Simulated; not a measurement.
Fractional charge and spin in the 6s shell of nobelium: the spin-up occupation runs from 0 to 1 and the spin-down occupation from 0 to 1; the fullest corner is No2+, [Xe] 4f14 5d10 5f14 6p6 6s(up 1, down 1). Method: scalar-relativistic Kohn-Sham, PBEsol, spin-polarised, spherical densities, finite nucleus; Fermi nuclear charge, rms radius of each element as measured or else 0.836 A^(1/3) + 0.57 fm; computed with a radial shooting solver on a logarithmic mesh with Libxc functionals. Energy (eV) above the fullest corner. The planes named below are the two flat planes that join the four corners, with an edge along up + down = one added electron.

down \ up        0     0.25      0.5     0.75       1
0          187.876  160.970  135.038  110.070  86.054
0.25       160.970  135.088  110.168   86.200  63.170
0.5        135.038  110.168   86.248   63.267  41.210
0.75       110.070   86.200   63.267   41.257  20.158
1           86.054   63.170   41.210   20.158   0.000

Corners above the fullest one (they belong to No3+ and the next ion): (up 1, down 0) 86.054 eV, (up 0, down 1) 86.054 eV, (up 0, down 0) 187.88 eV. With half an added electron in each spin the energy lies 0.194 eV from the planes, and with half an added electron in spin up alone -1.927 eV. The planes are only a guide here: the flat-plane condition holds for ground states with one frontier orbital, while this shell lies below other occupied shells, so the corners above the fullest one are inner-hole states and not the ground states of those ions.

Timing: 15 timed runs behind this needed 0.43 to 0.46 s of wall time each (median 0.45 s), on one thread (processor not recorded).
